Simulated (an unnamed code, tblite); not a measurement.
Spin states of NiCp(allyl) (C8H10Ni), formally d⁸, each relaxed with PBE0-D4/def2-SVP in the unnamed code. Electronic energies in the gas phase.

The xTB rows come from tblite.

Singlet geometry:

```xyz
19

Ni    0.086    0.165   -0.052
C    -0.680   -1.582   -0.859
C    -1.646   -1.117    0.099
C    -1.017   -1.062    1.351
C     0.346   -1.483    1.173
C     0.527   -1.891   -0.177
H    -0.869   -1.733   -1.921
H    -2.673   -0.831   -0.125
H    -1.459   -0.724    2.287
H     1.093   -1.547    1.964
H     1.437   -2.294   -0.617
C     1.278    1.591    0.618
C     0.229    2.081   -0.195
C     0.127    1.521   -1.490
H     2.262    1.386    0.179
H     1.291    1.837    1.684
H    -0.598    2.657    0.238
H     1.035    1.312   -2.069
H    -0.768    1.712   -2.088
```

Triplet geometry:

Cartesian coordinates in Å:
```
Ni 0.132 -0.219 0.143
C 1.336 1.598 0.018
C 0.040 1.892 -0.481
C -0.195 1.069 -1.616
C 0.955 0.265 -1.827
C 1.895 0.579 -0.805
H 1.812 2.059 0.882
H -0.659 2.613 -0.059
H -1.105 1.053 -2.214
H 1.088 -0.474 -2.616
H 2.882 0.133 -0.687
C -0.989 -2.068 0.149
C -1.459 -1.147 1.099
C -0.668 -0.595 2.119
H -0.143 -2.724 0.398
H -1.626 -2.392 -0.675
H -2.433 -0.676 0.906
H 0.201 -1.151 2.496
H -1.064 0.185 2.770
```

Run but left out: HF/STO-3G (singlet: restricted singlet, unstable in another Hartree–Fock run and untested here).

Only these spin states were relaxed.

```json
{"level": "GFN1-xTB", "triplet − singlet (kcal/mol)": "33.1", "lowest of these": "singlet"}
{"level": "GFN2-xTB", "triplet − singlet (kcal/mol)": "30.8", "lowest of these": "singlet"}
{"level": "PBE-D4/def2-TZVP", "triplet − singlet (kcal/mol)": "29.5", "lowest of these": "singlet"}
{"level": "r2SCAN-D4/def2-TZVP", "triplet − singlet (kcal/mol)": "24.1", "lowest of these": "singlet"}
{"level": "r2SCANh-D4/def2-TZVP", "triplet − singlet (kcal/mol)": "19.2", "lowest of these": "singlet"}
{"level": "PBE0-D4/def2-TZVP", "triplet − singlet (kcal/mol)": "17.1", "lowest of these": "singlet"}
```

| state | donor atoms | mean metal–ligand distance (Å) | range (Å) | Mulliken spin on the metal (PBE0) |
| --- | --- | --- | --- | --- |
| singlet | 8 | 2.057 | 1.93–2.17 | 0 |
| triplet | 8 | 2.167 | 2.08–2.20 | 1.26 |

⟨S²⟩ at PBE0-D4/def2-TZVP: singlet 0.00 (pure 0.00), triplet 2.02 (pure 2.00).

Change of the triplet − singlet gap on mixing in exact exchange, in kcal/mol: PBE to PBE0 (25 % exact exchange) -12.4; r2SCAN to r2SCANh (10 % exact exchange) -4.9.

The xTB methods have no spin-polarisation term.

Wall time of the runs with 19 atoms in the input: PBE-D4/def2-TZVP single point in the unnamed code (2 runs), 15 to 25 s each on 4 threads; r2SCAN-D4/def2-TZVP single point in the unnamed code (2 runs), 24 to 54 s each on 4 threads; PBE0-D4/def2-TZVP single point in the unnamed code (2 runs), 23 s to 2.1 min each on 4 threads; PBE0-D4/def2-SVP relaxation in the unnamed code (2 runs), 52 s to 2.4 min each on 4 threads; r2SCANh-D4/def2-TZVP single point in the unnamed code (2 runs), 33 s to 3.2 min each on 4 threads. They ran on Arm Neoverse N1. The hosts were shared, and the unnamed code was a development build.
